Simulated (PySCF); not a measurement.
Isomers of C4H15NOSi2, one GFN2-xTB conformer each. Single-point energies are computed at PBE0/pcSseg-1 (PySCF, gas phase, no added dispersion term), electronic only.

```tsv
SMILES	GFN2-xTB relative energy (kJ/mol)
CCN[SiH2][C@@H](C)O[SiH3]	119.2
C[SiH2]O[Si@H](C)N(C)C	0.0
CC(C)(CN)[SiH2]O[SiH3]	49.6
CC(C)[Si@@](C)(O)[SiH2]N	205.1
```

Conformers: `[CH3:1][CH2:2][NH:3][SiH2:4][C@@H:5]([CH3:6])[O:7][SiH3:8]` with C1–C2–N3–Si4 148°, C2–N3–Si4–C5 180°, N3–Si4–C5–C6 -179°, Si4–C5–O7–Si8 177°; `[CH3:1][SiH2:2][O:3][Si@H:4]([CH3:5])[N:6]([CH3:7])[CH3:8]` with C1–Si2–O3–Si4 55°, Si2–O3–Si4–C5 45°, O3–Si4–N6–C7 -42°; `[CH3:1][C:2]([CH3:3])([CH2:4][NH2:5])[SiH2:6][O:7][SiH3:8]` with C1–C2–C4–N5 174°, C2–C4–N5–H 56° and -64°, C1–C2–Si6–O7 55°, C2–Si6–O7–Si8 30°; `[CH3:1][CH:2]([CH3:3])[Si@@:4]([CH3:5])([OH:6])[SiH2:7][NH2:8]` with C1–C2–Si4–C5 78°, C2–Si4–O6–H -63°, C2–Si4–Si7–N8 86°, Si4–Si7–N8–H 174° and -48°.

Task: What does PBE0/pcSseg-1 give for the same structures?

Result: 
```json
{"SMILES": "C[SiH2]O[Si@H](C)N(C)C", "PBE0/pcSseg-1 E (Eh)": "-869.88504", "PBE0/pcSseg-1 (kJ/mol)": "0.0", "GFN2-xTB (kJ/mol)": "0.0", "point group": "C1"}
{"SMILES": "CC(C)[Si@@](C)(O)[SiH2]N", "PBE0/pcSseg-1 E (Eh)": "-869.85333", "PBE0/pcSseg-1 (kJ/mol)": "83.3", "GFN2-xTB (kJ/mol)": "205.1", "point group": "C1"}
{"SMILES": "CC(C)(CN)[SiH2]O[SiH3]", "PBE0/pcSseg-1 E (Eh)": "-869.83442", "PBE0/pcSseg-1 (kJ/mol)": "132.9", "GFN2-xTB (kJ/mol)": "49.6", "point group": "C1"}
{"SMILES": "CCN[SiH2][C@@H](C)O[SiH3]", "PBE0/pcSseg-1 E (Eh)": "-869.79973", "PBE0/pcSseg-1 (kJ/mol)": "224.0", "GFN2-xTB (kJ/mol)": "119.2", "point group": "C1"}
```

Both levels put the same isomer lowest; measured from each level's own lowest isomer, the values differ by up to 121.8 kJ/mol (CC(C)[Si@@](C)(O)[SiH2]N: 205.1 against 83.3). As drawn, the highest has an N–H bond, which the lowest lacks.

Task: Which frontier levels, dipoles and rotational constants go with these structures?

Result: 
```tsv
SMILES	HOMO (eV, PBE0/pcSseg-1)	LUMO (eV)	dipole (D)	A, B, C (MHz)
C[SiH2]O[Si@H](C)N(C)C	-6.30	1.01	1.53	1883, 931.9, 745.9
CC(C)[Si@@](C)(O)[SiH2]N	-6.98	-0.05	1.88	1713, 959.9, 812.7
CC(C)(CN)[SiH2]O[SiH3]	-6.80	0.12	1.32	2550, 755.2, 695.0
CCN[SiH2][C@@H](C)O[SiH3]	-6.56	0.46	0.50	2189, 641.9, 524.8
```

Timing: 4 timed runs behind this (PBE0/pcSseg-1 NMR shielding; inputs of 23 atoms) took 81 s to 1.9 min of wall time each, on one thread of Arm Neoverse N1 or Intel Xeon at 2.5 GHz. The hosts were shared, so the times are rough.
